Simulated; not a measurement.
Reactions of `N[SiH2]NCO`.

Gas-phase electronic energies from the program, PBE0-D4/def2-TZVP geometries. CCSD(T)/CBS adds triple-zeta CCSD(T) − MP2 to the extrapolated MP2 energy (def2 sets, frozen cores). This one scheme is used for every species. Functionals use def2-TZVPP. No spin–orbit coupling; open shells (•) take unrestricted orbitals. For As, Br outer-core shells are correlated without core-valence functions, which leaves a few kJ/mol of doubt a bond. Scalar relativity is left out up to krypton. One conformer a species, not always the lowest.

```json
{"reaction": "`N[SiH2]NCO` + `N[SiH2]CBCl` → `N[SiH2]C[SiH2]N` + `OCNBCl`", "CCSD(T)/CBS(def2) (kJ/mol)": "-55"}
{"reaction": "`N[SiH2]NCO` + NH₃ → `NCN[SiH2]N` + H₂O", "CCSD(T)/CBS(def2) (kJ/mol)": "-1"}
{"reaction": "`N[SiH2]NCO` → `NC(N)(O)[SiH3]`", "CCSD(T)/CBS(def2) (kJ/mol)": "179"}
{"reaction": "`N[SiH2]NCO` + H₂O → `OCN[SiH2]O` + NH₃", "CCSD(T)/CBS(def2) (kJ/mol)": "-45"}
{"reaction": "`N[SiH2]NCO` → `[CH2]O`• + `[NH][SiH2]N`•", "CCSD(T)/CBS(def2) (kJ/mol)": "?"}
{"reaction": "`N[SiH2]NCO` + `S[SiH2]S` → `OCS[SiH2]S` + `N[SiH2]N`", "CCSD(T)/CBS(def2) (kJ/mol)": "?"}
{"reaction": "`N[SiH2]NCO` → `CO[SiH](N)N`", "CCSD(T)/CBS(def2) (kJ/mol)": "?"}
{"reaction": "`N[SiH2]NCO` + HBr → `OCN[SiH2]Br` + NH₃", "CCSD(T)/CBS(def2) (kJ/mol)": "-43"}
{"reaction": "`N[SiH2]NCO` + H₂S → `OCN[SiH2]S` + NH₃", "CCSD(T)/CBS(def2) (kJ/mol)": "-10"}
{"reaction": "`N[SiH2]NCO` + `B[AsH2]` → `B[AsH]CO` + `N[SiH2]N`", "CCSD(T)/CBS(def2) (kJ/mol)": "-7"}
```

**Question.** Fill in the missing values. (Estimate.)

**Answer.** The calculation gave: `N[SiH2]NCO` → `[CH2]O`• + `[NH][SiH2]N`•: +417.0 kJ/mol; `N[SiH2]NCO` + `S[SiH2]S` → `OCS[SiH2]S` + `N[SiH2]N`: -10.5 kJ/mol; `N[SiH2]NCO` → `CO[SiH](N)N`: -160.2 kJ/mol.

Largest T1 diagnostic: 0.016, for `[CH2]O`•.

Wall-clock times of runs on species here (2 to 15 atoms): PBE0-D4/def2-TZVPP single point (21 runs), 0.2 to 15 s each on 2 to 4 threads, plus one NVIDIA H100 GPU for 2 of the runs; PBE0-D4/def2-TZVP relaxation (21 runs), 0.6 to 76 s each on 2 to 4 threads, plus one NVIDIA H100 GPU for 3 of the runs. They ran on various AMD EPYC, Arm Neoverse and Intel Xeon processors (where recorded). Some hosts and some GPUs were shared, so the times are rough. The program was a development build.
